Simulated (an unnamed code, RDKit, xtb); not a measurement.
Molecule: C$_{3}$H$_{9}$FSi, net charge 0, singlet state. SMILES: [Si](F)(C)(C)C

Atoms: Si1, F2, C3, C4, C5, H6, H7, H8, H9, H10, H11, H12, H13, H14. Bonds: Si1-F2, Si1-C3, Si1-C4, Si1-C5, C3-H6, C3-H7, C3-H8, C4-H9, C4-H10, C4-H11, C5-H12, C5-H13, C5-H14.

Optimised bond lengths (Å) and angles (degrees) at several levels: GFN-FF with xtb; MMFF94 with RDKit; B3LYP-D3(BJ)/def2-TZVP with the unnamed code.

```csv
coordinate,GFN-FF,MMFF94,B3LYP-D3(BJ)/def2-TZVP
Si1-F2,1.609,1.607,1.619
Si1-C3,1.869,1.857,1.865
C3-H6,1.086,1.094,1.092
C3-H8,1.086,1.094,1.093
F2-Si1-C3,108.4,107.6,107.3
C3-Si1-C4,110.5,111.3,111.6
```
